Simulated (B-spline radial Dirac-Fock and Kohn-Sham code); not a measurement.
# Compton profile of Sg⁶⁸⁺

System: Sg⁶⁸⁺ in the configuration [Kr] 4d2 (predicted ground configuration).

Input of the calculation (task.json; shells as n, l, electrons):

```json
{"items": [{
  "Z": 106,
  "q": 68,
  "cfg": [[1, 0, 2], [2, 0, 2], [2, 1, 6], [3, 0, 2], [3, 1, 6], [3, 2, 10], [4, 0, 2], [4, 1, 6], [4, 2, 2]],
  "A": 269,
  "rrms": 5.9666,
  "do": ["scatter"],
  "s": [0.0, 0.08, 0.09, 0.11, 0.14, 0.17, 0.21, 0.26, 0.32, 0.39, 0.48, 0.59, 0.73, 0.89, 1.1, 1.35, 1.66, 2.04, 2.5, 3.07, 3.77, 4.64, 5.7],
  "pz": [0, 0.1, 0.2, 0.3, 0.4, 0.5, 0.6, 0.8, 1.0, 1.2, 1.4, 1.6, 1.8, 2.0, 2.5, 3.0, 4.0, 5.0, 7.0, 10.0, 15.0, 20.0, 30.0, 40.0, 60.0, 100.0],
  "hv_scatter": [2000, 5000, 8047.8, 10000, 20000, 100000, 200000, 500000]
}]}
```

Run with: `python xray_run.py task.json out`

Method: the impulse approximation on Dirac-Fock orbitals of the configuration average with a finite nucleus. Computed with a B-spline atomic structure program. pz is in atomic units of momentum; subshell profiles are per electron, for a selection of subshells; open shells are spread over both j values by their weights.

```tsv
pz	J total	J 2s1/2	J 3p1/2	J 3p3/2	J 4d5/2
0	1.155	0.0212	0.0265	0.0308	0.0408
0.6	1.152	0.0212	0.0265	0.0308	0.0408
0.8	1.151	0.0212	0.0265	0.0308	0.0408
1	1.148	0.0212	0.0265	0.0308	0.0408
1.2	1.145	0.0212	0.0265	0.0308	0.0408
1.4	1.141	0.0211	0.0265	0.0308	0.0408
1.6	1.137	0.0211	0.0265	0.0308	0.0408
1.8	1.132	0.0211	0.0265	0.0307	0.0408
2	1.127	0.0211	0.0265	0.0307	0.0408
2.5	1.111	0.0210	0.0265	0.0307	0.0408
3	1.091	0.0209	0.0265	0.0307	0.0408
4	1.041	0.0206	0.0264	0.0305	0.0405
5	0.9788	0.0202	0.0262	0.0301	0.0397
7	0.8335	0.0193	0.0254	0.0285	0.0357
10	0.6347	0.0175	0.0227	0.0238	0.0233
15	0.4373	0.0139	0.0153	0.0132	0.00603
20	0.3053	0.0102	0.00801	0.00538	0.00277
30	0.1436	0.00441	0.00161	0.00151	0.00203
40	0.07574	0.00164	0.000951	0.00141	0.000757
60	0.02710	0.000500	0.000733	0.000614	7.86e-05
100	0.007048	0.000403	0.000173	6.40e-05	1.87e-06
```

J(0) = 1.155. The 4p3/2 subshell gives the largest part, 19 %.

Mean momentum ⟨p⟩ by subshell (a.u.): 1s1/2 152, 2s1/2 53.6, 2p1/2 68.6, 2p3/2 49.0, 3s1/2 26.1, 3p1/2 30.8, 3p3/2 25.2, 3d3/2 30.0, 3d5/2 28.5, 4s1/2 15.7, 4p1/2 17.6, 4p3/2 15.5, 4d3/2 17.5, 4d5/2 17.0.
